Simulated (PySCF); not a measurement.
Work out the structure from these simulated measurements.

Formula: C6H4ClF.

| Item | Value |
| --- | --- |
| Polarisability | 81.9 au [CAM-B3LYP/def2-SVPD] |
| NMR, other nuclei | isotropic shieldings of nuclei other than C and H, by class: 346 (1 F), 792 (1 Cl) ppm [GIAO HF/pcSseg-2] |
| Valence photoelectron | vertical ionisation energy: 9.16 eV [ΔSCF CAM-B3LYP/def2-SVPD] |
| UV, strongest line | among the 10 lowest singlet transitions: S4 at 6.94 eV (179 nm, f = 0.644) [TDDFT CAM-B3LYP/def2-SVPD] |
| 13C NMR | chemical shifts (computed TMS as zero) by class: 170.6 (1 C), 142.0 (2 C), 141.9 (1 C), 124.6 (2 C) ppm [GIAO HF/pcSseg-2] |
| 1H NMR | chemical shifts (computed TMS as zero) by class: 7.70 (2 H), 7.29 (2 H) ppm [GIAO HF/pcSseg-2] |
| Rotational structure | rotational constants A, B, C: 5.669, 0.955, 0.818 GHz [PBE0-D3(BJ)/def2-SVP] |
| Triplet | lowest triplet excitation (Tamm–Dancoff): 3.97 eV [TDA CAM-B3LYP/def2-SVPD] |
| UV, first state | lowest singlet excitation: 5.18 eV (239 nm, f = 0.018) [TDDFT CAM-B3LYP/def2-SVPD] |
| Dipole | 0.22 D [CAM-B3LYP/def2-SVPD] |

Gas-phase values; electronic properties from PySCF, density fitting. Levels stand in brackets. Isolated species at its PBE0-D3(BJ)/def2-SVP geometry, gas phase. NMR classes are plain means over equivalent atoms (diastereotopic ones count apart unless rotation or inversion swaps them), as if these changed places fast.

**Question.** Propose a structure and show how it fits.

**Answer.** Numbering: `[F:1][c:2]1[cH:3][cH:4][c:5]([Cl:6])[cH:7][cH:8]1`. Its formula, C6H4ClF, gives 4 degrees of unsaturation: 1 ring and 3 π bonds in the structure found (Kekulé form). 6 carbons fall into 4 classes; from least to most shielded: aromatic C–F carbon [C2] (170.6 ppm), aromatic CH carbon [C4/C7] (142.0 ppm, 2 C), aromatic C–Cl carbon [C5] (141.9 ppm), aromatic CH carbon [C3/C8] (124.6 ppm, 2 C). Hydrogen classes from least to most shielded: 2 H on 2 aromatic CH carbons, C4/C7 (7.70 ppm), 2 H on 2 aromatic CH carbons, C3/C8 (7.29 ppm). The other shieldings belong to: 346 ppm, aryl fluorine [F1]; 792 ppm, aryl chlorine [Cl6]. The first electron is taken from the HOMO, whose largest Löwdin shares are 0.21 on the aryl chlorine, 0.20 on the aromatic C–Cl carbon, 0.17 on the aromatic C–F carbon and 0.08 on the aryl fluorine. The optimised geometry has point group C2v and is an asymmetric top. Structure: `c1cc(ccc1F)Cl`. Computed isomers that give other values at the same levels: `Fc1cccc(Cl)c1` (rotational constant A: 3.438 GHz; this holds for the one conformer computed); `Fc1ccccc1Cl` (rotational constant A: 2.929 GHz; this holds for the one conformer computed). The assignments are read from this structure; whether some other isomer fits the data as well wasn't checked.

Wall-clock times with 12 atoms in the input: HF/pcSseg-2 NMR shielding, 37 s; PBE0-D3(BJ)/def2-SVP geometry optimisation (3 runs), 33 to 56 s each; TDDFT CAM-B3LYP/def2-SVPD, 88 s. They ran on one thread (processor not recorded). This isn't a like-for-like benchmark.
